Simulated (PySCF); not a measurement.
# Predicted spectroscopic data

Rapidly exchanging positions averaged, non-relativistic, a single conformation, gas phase. NMR shieldings at PBE0/pcSseg-1/GIAO; spin–spin couplings from B3LYP/pcJ-1 (spin–dipole term left out of most H,H and C,H couplings); GFN2-xTB structure; PySCF 2.14.

Referencing at the same level of theory: 1H, 13C against TMS. Multiplet labels drop J under 1 Hz and among equivalent protons, and merge close values. Unscaled 3J(H,H) run several per cent high. Splittings of carbon signals by F and P are missing where no couplings were computed. Where no couplings were computed, multiplicities follow the n + 1 count of equivalent neighbours, and m marks all less simple cases (inequivalent or close neighbours, rings, F or P nearby). Shifts are as computed. Against solution values, carbons near 30 ppm lie about +3 ppm off and those near 130 ppm about +5 ppm. Of 1211 compounds with measured shifts, 218 miss one by over three times the rms of a fit or turn the order of signals round; such compounds aren't used in these exercises. Across acyclic CH2–CH2 and CH–CH2 bonds, 3J(H,H) assumes equally populated rotamers. OH and NH positions are gas-phase values without hydrogen bonding to other molecules.

Compound 1 (C3H8O). 1H NMR (400 MHz, computed): δ 3.78 (t, J = 7.4 Hz, 2H), 1.51 (sext, J = 7.7 Hz, 2H), 0.92 (t, J = 7.9 Hz, 3H), -0.01 (br s, 1H). 13C{1H} NMR (computed): δ 70.8, 32.7, 11.5. Structure: SMILES CCCO.

Compound 2 (C4H10FNSi3). 1H NMR (400 MHz, computed): δ 5.66 (m, 1H), 4.64 (m, 1H), 4.26 (m, 1H), 4.23 (m, 1H), 4.23 (m, 1H), 4.10 (m, 1H), 4.03 (m, 1H), 2.11 (m, 1H), 1.94 (m, 1H), 1.26 (m, 1H). 13C{1H} NMR (computed): δ 126.7 (C), 82.0 (CH), 14.0 (CH2), 6.9 (CH). Structure: SMILES [SiH2]1[SiH2]C[C@@H](C#N)[SiH2][C@@H]1F.

Wall times: B3LYP/pcJ-1 indirect spin-spin coupling (12 atoms), 9.2 s; PBE0/pcSseg-1 NMR shielding (2 runs, 12 to 19 atoms), 5.3 to 61 s each. They ran on one thread of Arm Neoverse V1 (where recorded). This isn't a like-for-like benchmark. Some hosts were shared with other jobs, which can slow a run.
